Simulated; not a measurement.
C₂H₇NSi (`CN1C[SiH2]1`). Charge 0, multiplicity 1.

Cartesian coordinates in Å:
```
C 0.643 0.632 1.216
N 0.258 -0.381 0.273
C 0.400 -0.151 -1.178
Si -1.184 -0.817 -0.533
H 1.734 0.696 1.282
H 0.262 0.376 2.207
H 0.264 1.632 0.953
H 0.388 0.896 -1.499
H 1.165 -0.741 -1.679
H -2.352 0.099 -0.529
H -1.578 -2.242 -0.512
```

(1) List the harmonic frequencies (cm⁻¹, unscaled) at PBE0-D4/def2-TZVP. (An estimate is asked.)

(2) Is this a minimum?

(3) Give the ideal-gas thermochemistry at 298.15 K and 1 bar (rigid rotor, harmonic oscillator; point group C1, symmetry number 1).

(4) And at 400, 500, 600, 800 and 1000 K?

Results:

(1) The calculation gave: 149, 208, 320, 508, 622, 630, 690, 733, 814, 895, 982, 1058, 1090, 1145, 1188, 1305, 1441, 1468, 1479, 1501, 2230, 2257, 2975, 3046, 3055, 3112, 3139.

(2) Yes, all 27 modes are real.

(3) Zero-point energy 227.5 kJ/mol; H(298) − E = 244.3 kJ/mol; entropy 303.2 J/(mol·K), of which translation 162.4, rotation 103.7, vibration 37.0; G(298) − E = 153.9 kJ/mol.

(4) 
```json
{"T (K)": "400", "H − E (kJ/mol)": "254.6", "S (J/mol/K)": "332.6", "G − E (kJ/mol)": "121.5"}
{"T (K)": "500", "H − E (kJ/mol)": "266.8", "S (J/mol/K)": "359.8", "G − E (kJ/mol)": "86.9"}
{"T (K)": "600", "H − E (kJ/mol)": "280.8", "S (J/mol/K)": "385.3", "G − E (kJ/mol)": "49.6"}
{"T (K)": "800", "H − E (kJ/mol)": "313.2", "S (J/mol/K)": "431.7", "G − E (kJ/mol)": "-32.2"}
{"T (K)": "1000", "H − E (kJ/mol)": "349.9", "S (J/mol/K)": "472.6", "G − E (kJ/mol)": "-122.7"}
```

Wall-clock times of runs on this molecule (11 atoms): PBE0-D4/def2-TZVP relaxation, 31 s; PBE0-D4/def2-TZVP vibrational analysis, 2.8 min. They ran on 2 threads of Intel Xeon at 2.8 GHz. The hosts were shared, so the times are rough. The program was a development build.
